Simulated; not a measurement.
All-electron atom: the actinium ion Ac4+ in [Hg] 6p4 7s1 (not the ground configuration). Method: Dirac Kohn-Sham, OLYP, spin-unpolarised, spherical densities, point nucleus; open shells are shared between the two j in proportion to 2j + 1; computed with a radial shooting solver on a logarithmic mesh with Libxc functionals.

Unscreened Slater integrals over Kohn-Sham orbitals (hartree). Large and small components are both included. Empty in this configuration: 6d3/2.

| integral | value |
|---|---|
| F0(7s1/2,7s1/2) | 0.27962 |
| F0(7s1/2,6p3/2) | 0.33000 |
| G1(7s1/2,6p3/2) | 0.042416 |
| F0(7s1/2,6p1/2) | 0.33595 |
| G1(7s1/2,6p1/2) | 0.030404 |
| F0(7s1/2,6s1/2) | 0.34120 |
| G0(7s1/2,6s1/2) | 0.019266 |
| F0(7s1/2,6d3/2) | 0.31123 |
| G2(7s1/2,6d3/2) | 0.097074 |
| F0(6p3/2,6p3/2) | 0.47645 |
| F2(6p3/2,6p3/2) | 0.26308 |
| F0(6p3/2,6p1/2) | 0.49869 |
| G2(6p3/2,6p1/2) | 0.26310 |
| F0(6p3/2,6s1/2) | 0.51770 |
| G1(6p3/2,6s1/2) | 0.31573 |
| F0(6p3/2,6d3/2) | 0.41205 |
| F2(6p3/2,6d3/2) | 0.21215 |
| G1(6p3/2,6d3/2) | 0.24555 |
| G3(6p3/2,6d3/2) | 0.15626 |
| F0(6p1/2,6p1/2) | 0.52626 |
| F0(6p1/2,6s1/2) | 0.55034 |
| G1(6p1/2,6s1/2) | 0.37923 |
| F0(6p1/2,6d3/2) | 0.42410 |
| G1(6p1/2,6d3/2) | 0.20488 |
| F0(6s1/2,6s1/2) | 0.57946 |
| F0(6s1/2,6d3/2) | 0.43411 |
| G2(6s1/2,6d3/2) | 0.12823 |
| F0(6d3/2,6d3/2) | 0.37198 |
| F2(6d3/2,6d3/2) | 0.20282 |

The calculation behind this took 0.2 s of wall time on one thread (processor not recorded).
